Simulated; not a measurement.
Reactions of `NB(N)Cl`.

Program: an electronic-structure code. Geometries: PBE0-D4/def2-TZVP. ΔE: electronic, gas phase. CCSD(T)/CBS adds triple-zeta CCSD(T) − MP2 to the extrapolated MP2 energy (def2 sets, frozen cores). This one scheme is used for every species. DFT in def2-TZVPP. def2 core potentials past Kr. For Br, Ge, Sn outer-core shells are correlated without core-valence functions, which leaves a few kJ/mol of doubt a bond. Scalar relativity is left out up to krypton. Each species was taken in one conformer, which may not be the lowest.

```json
{"reaction": "`NB(N)Cl` + `[OH][GeH3]` → `NB(Cl)[O][GeH3]` + NH₃", "CCSD(T)/CBS(def2) (kJ/mol)": "-28"}
{"reaction": "`NB(N)Cl` + HCl → `NB(Cl)Cl` + NH₃", "CCSD(T)/CBS(def2) (kJ/mol)": "9"}
{"reaction": "`NB(N)Cl` + `FCS` → `NB(Cl)CF` + `NS`", "CCSD(T)/CBS(def2) (kJ/mol)": "161"}
{"reaction": "`NB(N)Cl` + `[F][SnH]([Cl])[Br]` → `NB(Cl)Br` + `[NH2][SnH]([F])[Cl]`", "CCSD(T)/CBS(def2) (kJ/mol)": "108"}
{"reaction": "`NB(N)Cl` + NH₃ → `NB(N)N` + HCl", "CCSD(T)/CBS(def2) (kJ/mol)": "?"}
```

Q: Fill in the missing values. (Best estimate.)

A: Computed: `NB(N)Cl` + NH₃ → `NB(N)N` + HCl: +23.0 kJ/mol.

Largest T1 diagnostic: 0.013, for `[NH2][SnH]([F])[Cl]`.

Wall-clock times of runs on species here (2 to 10 atoms): PBE0-D4/def2-TZVPP single point (13 runs), 0.2 to 4.3 s each; PBE0-D4/def2-TZVP vibrational analysis (12 runs), 1.5 s to 2.9 min each. They ran on 2 to 4 threads of various AMD EPYC, Arm Neoverse and Intel Xeon processors (where recorded). Some hosts were shared, and the program was a development build.
